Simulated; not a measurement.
Geometry optimisation, RKS BLYP-D4/def2-SVP.

Input file:

```yaml
crystal:
  periodic: [false, false, false]
  atoms:
    - { symbol: B, position_ang: [-0.2704, -2.238, -0.668] }
    - { symbol: "N", position_ang: [0.2892, -0.8256, -0.3786] }
    - { symbol: Al, position_ang: [1.0469, -0.9945, 1.3647] }
    - { symbol: C, position_ang: [-0.6673, 0.2364, -0.4308] }
    - { symbol: F, position_ang: [-1.54945, 0.17276, 0.70422] }
    - { symbol: Sn, position_ang: [-1.9015, 0.26161, -2.16913] }
    - { symbol: H, position_ang: [-1.1961, -2.6051, -0.0341] }
    - { symbol: H, position_ang: [0.1212, -2.8082, -1.5996] }
    - { symbol: H, position_ang: [0.1915, -1.6047, 2.5879] }
    - { symbol: H, position_ang: [2.1028, 0.1329, 1.8863] }
    - { symbol: H, position_ang: [-0.13637, 1.29368, -0.32207] }
    - { symbol: H, position_ang: [-3.13507, 1.46643, -2.04846] }
    - { symbol: H, position_ang: [-2.65444, -1.28814, -2.3066] }
    - { symbol: H, position_ang: [-0.90373, 0.63627, -3.56444] }
basis:
  gaussian: { orbitals: def2-SVP }
hamiltonian:
  xc: blyp
  dispersion: d4
relax:
  f_tol: 0.015
  max_steps: 40
```

Run as:

```bash
$ dft run input.yaml --threads 2 --pin off --max-ram 3072MiB --backend cpu --events-out ev --progress --plain --runs-dir out
```

Q: Where does it end, and by what steps?

A: It did not converge within its limit. After 39 steps the energy has fallen by 2.992 eV; H7 moved furthest, 2.71 Å. Parted: C4–F5. Joined: Al3–F5.

```csv
step,energy less start (eV),largest force component (eV/Å),accepted
0,0.0000,3.075,yes
2,-0.7593,0.704,yes
4,-1.0507,0.417,yes
6,-1.3465,0.401,yes
8,-1.6530,0.310,yes
10,-1.8950,0.527,yes
12,-2.1227,0.492,yes
14,-2.3931,0.733,yes
16,-2.5498,0.422,yes
18,-2.6477,0.312,yes
20,-2.7255,0.330,yes
22,-2.8075,0.238,yes
24,-2.8807,0.283,yes
26,-2.9261,0.236,yes
28,-2.9360,0.043,yes
30,-2.9378,0.097,yes
32,-2.9394,0.058,yes
34,-2.9419,0.244,yes
36,-2.9584,0.166,yes
38,-2.9818,0.666,yes
39,-2.9917,0.621,yes
```

```xyz
14
Properties=species:S:1:pos:R:3
B 0.082 -2.051 -0.816
N -0.340 -0.834 -0.155
Al 0.694 -0.652 1.675
C -1.049 0.178 -0.536
F 0.435 1.043 1.807
Sn -2.282 0.214 -2.377
H 0.640 -1.975 -1.922
H -0.133 -3.114 -0.244
H -0.189 -1.548 2.659
H 2.173 -1.095 1.239
H -1.049 1.055 0.147
H -3.444 1.486 -2.268
H -3.028 -1.344 -2.510
H -1.173 0.473 -3.679
```

Time of the run: 3.3 min on 2 threads of Arm Neoverse V1, with other jobs on the host, peak memory 0.23 GiB.
